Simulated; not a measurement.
Results of a calculation; reference values are marked as such.
Eu3+, configuration [Xe] 4f6. Level of theory: Dirac Kohn-Sham, PBEsol, spin-unpolarised, spherical densities, point nucleus; open shells are shared between the two j in proportion to 2j + 1; speed of light set to 411.108 atomic units (3 times the physical value, a model run) (a radial shooting solver on a logarithmic mesh with Libxc functionals).

Unscreened Slater integrals over Kohn-Sham orbitals (eV). Large and small components are both included. Empty in this configuration: 5d3/2.

integral,value
"F0(4f7/2,4f7/2)",29.906
"F2(4f7/2,4f7/2)",14.154
"F4(4f7/2,4f7/2)",8.8668
"F6(4f7/2,4f7/2)",6.3750
"F0(4f7/2,4f5/2)",29.924
"F2(4f7/2,4f5/2)",14.163
"F4(4f7/2,4f5/2)",8.8727
"G2(4f7/2,4f5/2)",14.160
"G4(4f7/2,4f5/2)",8.8707
"G6(4f7/2,4f5/2)",6.3778
"F0(4f7/2,5p3/2)",18.577
"F2(4f7/2,5p3/2)",6.3156
"G2(4f7/2,5p3/2)",3.1543
"G4(4f7/2,5p3/2)",2.4692
"F0(4f7/2,5p1/2)",18.660
"G4(4f7/2,5p1/2)",2.5021
"F0(4f7/2,5d3/2)",14.485
"F2(4f7/2,5d3/2)",3.8071
"G3(4f7/2,5d3/2)",1.4674
"G5(4f7/2,5d3/2)",1.1235
"F0(4f5/2,4f5/2)",29.943
"F2(4f5/2,4f5/2)",14.173
"F4(4f5/2,4f5/2)",8.8787
"F0(4f5/2,5p3/2)",18.582
"F2(4f5/2,5p3/2)",6.3109
"G2(4f5/2,5p3/2)",3.1473
"G4(4f5/2,5p3/2)",2.4645
"F0(4f5/2,5p1/2)",18.664
"G2(4f5/2,5p1/2)",3.1936
"F0(4f5/2,5d3/2)",14.487
"F2(4f5/2,5d3/2)",3.8029
"G1(4f5/2,5d3/2)",1.7785
"G3(4f5/2,5d3/2)",1.4638
"F0(5p3/2,5p3/2)",15.439
"F2(5p3/2,5p3/2)",8.3682
"F0(5p3/2,5p1/2)",15.480
"G2(5p3/2,5p1/2)",8.3891
"F0(5p3/2,5d3/2)",12.959
"F2(5p3/2,5d3/2)",6.4879
"G1(5p3/2,5d3/2)",7.7920
"G3(5p3/2,5d3/2)",4.8359
"F0(5p1/2,5p1/2)",15.522
"F0(5p1/2,5d3/2)",12.981
"G1(5p1/2,5d3/2)",7.7557
"F0(5d3/2,5d3/2)",11.465
"F2(5d3/2,5d3/2)",6.0703

Cost: the run behind this took 0.26 s of wall time on one thread of Intel Xeon Platinum 8259CL. The host was shared, so the time is rough.
